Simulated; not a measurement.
A set of 12 reactions (group exchange), with CCSD(T)/CBS values in kJ/mol:

```csv
reaction,ΔE
`O[SiH2][AlH][Cl]` + `[NH2][ZnH]` → `[NH2][Zn][AlH][Cl]` + `O[SiH3]`,-44.8
`[O]=[Ta]([OH])([F])[Cl]` + `C=C(O)SC` → `[O]=[Ta]([OH])([OH])[Cl]` + `C=C(F)SC`,52.5
`C1C[SiH2]1` + `CSC(C)C` → `CS[SiH]1CC1` + `CCC`,-93.5
`[CH3][GeH]([CH3])[SiH3]` + `C[SiH](F)F` → `C[Si](F)(F)[SiH3]` + `[CH3][GeH2][CH3]`,27.9
`[SiH3]S[CH2][GeH3]` + `[GaH3]` → `[GaH2][GeH3]` + `CS[SiH3]`,-54.5
`F[SiH2]NC[SiH3]` + `C#CC` → `C#CCC[SiH3]` + `N[SiH2]F`,-48.3
`BrCI` + `FC(F)F` → `FC(F)(F)CBr` + HI,-26.1
`CCC(C)OC(C)(C)C` + CH₄ → `CC(C)OC(C)(C)C` + `CC`,9.8
`CO[SiH2][Se]C` + `[BH2][AlH2]` → `C[Se][BH][AlH2]` + `CO[SiH3]`,-44.1
`CB(C)C[SiH3]` + `NC1C=C1` → `CB(N)C[SiH3]` + `CC1C=C1`,-142.9
`CS[SiH2][SeH]` + `N=C(N)Br` → `[SeH][SiH2]Br` + `CSC(=N)N`,-64.5
`C=CCB(C)F` + `C=C[SiH2][AlH2]` → `CB(F)[SiH2][AlH2]` + `C=CCC=C`,47.8
```

Gas-phase electronic energies from the program, PBE0-D4/def2-TZVP geometries. CCSD(T)/CBS is the MP2 limit (def2-TZVPP, def2-QZVPP) plus CCSD(T) − MP2 in def2-TZVPP, frozen cores. This one scheme is used for every species. Functionals use def2-TZVPP. B3LYP here is the variant with VWN-RPA as its local correlation; programs differ in this. def2 core potentials past Kr. For Br, Ga, Ge, I, Se, Ta outer-core shells are correlated without core-valence functions, which leaves a few kJ/mol of doubt a bond. Scalar relativity is left out up to krypton. Each species was taken in one conformer, which may not be the lowest.

Question: Give the mean, mean absolute and largest difference (level minus CCSD(T)/CBS, kJ/mol) for: B3LYP-D4, ωB97X-V, ωB97M-V, B2PLYP, PBE, B3LYP, HF/def2-TZVPP, MP2/def2-TZVPP, CCSD/def2-TZVPP, HF/def2-QZVPP, MP2/def2-QZVPP, SCS-MP2/def2-QZVPP, MP2/CBS(def2), CCSD/CBS(def2). (Estimate.)

Answer: The calculation gave: 
| level | mean | mean absolute | largest |
| --- | --- | --- | --- |
| B3LYP-D4 | 0.4 | 2.9 | 8.3 |
| ωB97X-V | 0.3 | 3.4 | -10.6 |
| ωB97M-V | 0.1 | 2.3 | -10.6 |
| B2PLYP | -1.3 | 2.3 | -5.3 |
| PBE | -1.9 | 6.9 | -12.6 |
| B3LYP | -2.7 | 4.0 | -11.3 |
| HF/def2-TZVPP | -3.5 | 6.8 | 14.0 |
| MP2/def2-TZVPP | 1.3 | 3.3 | 6.3 |
| CCSD/def2-TZVPP | -0.7 | 1.5 | -7.5 |
| HF/def2-QZVPP | -3.3 | 6.7 | 14.5 |
| MP2/def2-QZVPP | 1.5 | 3.2 | 6.9 |
| SCS-MP2/def2-QZVPP | 1.0 | 2.8 | 6.0 |
| MP2/CBS(def2) | 1.5 | 3.2 | 8.8 |
| CCSD/CBS(def2) | -0.6 | 1.4 | 4.0 |

The largest T1 diagnostic in the set is 0.020, for `[O]=[Ta]([OH])([OH])[Cl]` (customary mark 0.02).

CCSD(T)/CBS is a level of theory with its own doubt, and the functionals carry their triple-zeta basis error, so these figures describe this set and don't rank the functionals.

Wall-clock times of runs on species here (2 to 27 atoms): PBE0-D4/def2-TZVPP single point (48 runs), 0.25 to 5.5 s each on 2 to 4 threads, plus one NVIDIA H100 GPU for 4 of the runs; B97M-V/def2-TZVPP single point (39 runs), 0.9 to 15 s each on 2 to 4 threads, plus one NVIDIA H100 GPU for 2 of the runs; MP2/def2-QZVPP single point (38 runs), 4.3 to 46 s each on 2 to 4 threads, plus one NVIDIA H100 GPU for 4 of the runs; PBE0-D4/def2-TZVP vibrational analysis (37 runs), 1.7 s to 4.9 min each on 2 to 4 threads. They ran on various AMD EPYC, Arm Neoverse and Intel Xeon processors (where recorded). Some hosts and some GPUs were shared, and the program was a development build.
